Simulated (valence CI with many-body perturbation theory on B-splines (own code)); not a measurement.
Bh¹⁰²⁺: electric-dipole lines

Computed by relativistic CI+MBPT: three valence electrons over a frozen Dirac-Fock core [He], a basis of 11 s, 11 p, 10 d, 8 f, 5 g, 2 h functions for each j, with the one-electron correlation potential Σ1, the two-electron term Σ2, the three-electron term Σ3, Breit, model QED; selected CI, second order for the rest, scaled by the run's own slope (own B-spline code, finite nucleus).

No measured spectrum was set against this ion. As an estimate, large intervals hold to a few tenths of a per cent, small ones and those within an open d or f shell to about a per cent.

Lines 201 to 250 of 585 in falling wavelength, among levels below 42262 eV, chosen from the strongest by gf and those to the six lowest levels. Wavelengths and rates use the calculated energies. Electric multipoles are in the length gauge, E1 and E2 with the static RPA response of the core. Weak lines are less certain than strong ones. Lines between different terms over intervals too small for the method are left out, as are lines whose strength nearly cancels. The highest levels of a list are the least certain.

Levels are named by their leading jj configuration (3d3/2^4 stands for four electrons in 3d with j = 3/2), which in mixed levels can hold well under half, so a name can repeat and another be missing. Letters in brackets count levels of one name in rising energy.

| λ vac (Å) | Upper | Lower | A (s⁻¹) | S (a.u.) |
| --- | --- | --- | --- | --- |
| 3.666 | (2p1/2^2 5f7/2) J=7/2 | (2p1/2^2 4d5/2) J=5/2 | 2.90e+14 | 5.65e-02 |
| 3.665 | (2s 2p1/2 5f7/2) J=7/2 [b] | (2s 2p1/2 4d5/2) J=5/2 [b] | 2.64e+14 | 5.14e-02 |
| 3.664 | (2s 2p1/2 5f7/2) J=5/2 | (2s 2p1/2 4d5/2) J=5/2 [b] | 3.12e+13 | 4.54e-03 |
| 3.662 | (2s 2p1/2 5f7/2) J=7/2 [a] | (2s 2p1/2 4d5/2) J=5/2 [a] | 2.88e+14 | 5.58e-02 |
| 3.659 | (2s 2p1/2 5f7/2) J=9/2 | (2s 2p1/2 4d5/2) J=7/2 | 2.90e+14 | 7.02e-02 |
| 3.658 | (2s 2p1/2 5f7/2) J=7/2 [b] | (2s 2p1/2 4d5/2) J=7/2 | 2.36e+13 | 4.56e-03 |
| 3.658 | (2s^2 5f7/2) J=7/2 | (2s^2 4d5/2) J=5/2 | 2.89e+14 | 5.58e-02 |
| 3.580 | (2p1/2^2 5d3/2) J=3/2 | (2p1/2^2 4p3/2) J=3/2 | 3.08e+13 | 2.79e-03 |
| 3.575 | (2s 2p1/2 5d3/2) J=5/2 | (2s 2p1/2 4p3/2) J=5/2 | 2.66e+13 | 3.60e-03 |
| 3.574 | (2s 2p1/2 5d3/2) J=3/2 [a] | (2s 2p1/2 4p3/2) J=3/2 [a] | 3.00e+13 | 2.71e-03 |
| 3.568 | (2s^2 5d3/2) J=3/2 | (2s^2 4p3/2) J=3/2 | 3.07e+13 | 2.75e-03 |
| 3.476 | (2s 2p1/2 5f5/2) J=3/2 | (2s 2p1/2 4d3/2) J=1/2 | 2.06e+14 | 1.71e-02 |
| 3.474 | (2s 2p1/2 5f5/2) J=5/2 [b] | (2s 2p1/2 4d3/2) J=3/2 [b] | 2.26e+14 | 2.81e-02 |
| 3.473 | (2s 2p1/2 5f5/2) J=3/2 | (2s 2p1/2 4d3/2) J=3/2 [b] | 6.60e+13 | 5.46e-03 |
| 3.473 | (2p1/2^2 5f5/2) J=5/2 | (2p1/2^2 4d3/2) J=3/2 | 2.75e+14 | 3.41e-02 |
| 3.470 | (2s 2p1/2 5f5/2) J=5/2 [a] | (2s 2p1/2 4d3/2) J=3/2 [a] | 2.70e+14 | 3.34e-02 |
| 3.468 | (2s^2 5f5/2) J=5/2 | (2s^2 4d3/2) J=3/2 | 2.75e+14 | 3.40e-02 |
| 3.467 | (2s 2p1/2 5f5/2) J=7/2 | (2s 2p1/2 4d3/2) J=5/2 | 2.74e+14 | 4.51e-02 |
| 3.466 | (2s 2p1/2 5f5/2) J=5/2 [b] | (2s 2p1/2 4d3/2) J=5/2 | 4.49e+13 | 5.54e-03 |
| 3.453 | (2p1/2^2 5d5/2) J=5/2 | (2p1/2^2 4p3/2) J=3/2 | 1.55e+14 | 1.88e-02 |
| 3.449 | (2s 2p1/2 5d5/2) J=3/2 | (2s 2p1/2 4p3/2) J=1/2 | 1.16e+14 | 9.42e-03 |
| 3.449 | (2s 2p1/2 5d5/2) J=5/2 [b] | (2s 2p1/2 4p3/2) J=3/2 [b] | 1.31e+14 | 1.59e-02 |
| 3.449 | (2s 2p1/2 5d5/2) J=7/2 | (2s 2p1/2 4p3/2) J=5/2 | 1.54e+14 | 2.50e-02 |
| 3.448 | (2s 2p1/2 5d5/2) J=5/2 [a] | (2s 2p1/2 4p3/2) J=3/2 [a] | 1.54e+14 | 1.88e-02 |
| 3.448 | (2s 2p1/2 5d5/2) J=3/2 | (2s 2p1/2 4p3/2) J=3/2 [b] | 3.63e+13 | 2.94e-03 |
| 3.447 | (2s 2p1/2 5d5/2) J=5/2 [b] | (2s 2p1/2 4p3/2) J=5/2 | 2.38e+13 | 2.89e-03 |
| 3.444 | (2s^2 5d5/2) J=5/2 | (2s^2 4p3/2) J=3/2 | 1.55e+14 | 1.87e-02 |
| 3.073 | (2s 2p1/2 5p1/2) J=3/2 | (2s 2p1/2 4s) J=1/2 [b] | 5.09e+13 | 2.92e-03 |
| 3.068 | (2p1/2^2 5p1/2) J=1/2 | (2p1/2^2 4s) J=1/2 | 1.17e+14 | 3.32e-03 |
| 3.061 | (2s 2p1/2 5p1/2) J=1/2 [a] | (2s 2p1/2 4s) J=1/2 [a] | 1.08e+14 | 3.05e-03 |
| 3.060 | (2s 2p1/2 5p1/2) J=3/2 | (2s 2p1/2 4s) J=3/2 | 6.62e+13 | 3.75e-03 |
| 3.055 | (2s^2 5p1/2) J=1/2 | (2s^2 4s) J=1/2 | 1.19e+14 | 3.34e-03 |
| 3.052 | (2s 2p1/2 5p1/2) J=1/2 [b] | (2s 2p1/2 4s) J=3/2 | 1.02e+14 | 2.86e-03 |
| 2.730 | (2s 2p1/2 5d3/2) J=3/2 [b] | (2s 2p1/2 4p1/2) J=1/2 [b] | 3.85e+13 | 1.55e-03 |
| 2.720 | (2p1/2^2 5d3/2) J=3/2 | (2p1/2^2 4p1/2) J=1/2 | 6.86e+13 | 2.72e-03 |
| 2.718 | (2s^2 5d3/2) J=3/2 | (2s^2 4p1/2) J=1/2 | 6.86e+13 | 2.72e-03 |
| 2.717 | (2s 2p1/2 5d3/2) J=3/2 [a] | (2s 2p1/2 4p1/2) J=1/2 [a] | 6.64e+13 | 2.63e-03 |
| 2.716 | (2s 2p1/2 5d3/2) J=5/2 | (2s 2p1/2 4p1/2) J=3/2 | 6.85e+13 | 4.07e-03 |
| 1.967 | (2p1/2^2 4p1/2) J=1/2 | (2p1/2^2 3d3/2) J=3/2 | 1.73e+14 | 1.30e-03 |
| 1.966 | (2s 2p1/2 4p1/2) J=1/2 [a] | (2s 2p1/2 3d3/2) J=3/2 [a] | 1.68e+14 | 1.26e-03 |
| 1.965 | (2s 2p1/2 4p1/2) J=3/2 | (2s 2p1/2 3d3/2) J=5/2 | 1.29e+14 | 1.94e-03 |
| 1.965 | (2s^2 4p1/2) J=1/2 | (2s^2 3d3/2) J=3/2 | 1.72e+14 | 1.29e-03 |
| 1.961 | (2s 2p1/2 4s) J=3/2 | (2s 2p1/2 3p3/2) J=3/2 [b] | 1.01e+14 | 1.50e-03 |
| 1.960 | (2p1/2^2 4s) J=1/2 | (2p1/2^2 3p3/2) J=3/2 | 4.51e+14 | 3.35e-03 |
| 1.958 | (2s 2p1/2 4s) J=1/2 [a] | (2s 2p1/2 3p3/2) J=3/2 [a] | 4.29e+14 | 3.18e-03 |
| 1.958 | (2s 2p1/2 4s) J=3/2 | (2s 2p1/2 3p3/2) J=5/2 | 3.47e+14 | 5.13e-03 |
| 1.958 | (2s 2p1/2 4s) J=1/2 [b] | (2s 2p1/2 3p3/2) J=1/2 | 1.96e+14 | 1.45e-03 |
| 1.956 | (2s^2 4s) J=1/2 | (2s^2 3p3/2) J=3/2 | 4.65e+14 | 3.44e-03 |
| 1.956 | (2s 2p1/2 4s) J=1/2 [b] | (2s 2p1/2 3p3/2) J=3/2 [b] | 2.59e+14 | 1.91e-03 |
| 1.815 | (2s 2p1/2 4p3/2) J=5/2 | (2s 2p1/2 3d5/2) J=7/2 | 5.58e+13 | 9.87e-04 |

Run time: the run behind this took 99 s (wall time) on one thread of Arm Neoverse V1. The host was shared with other jobs.
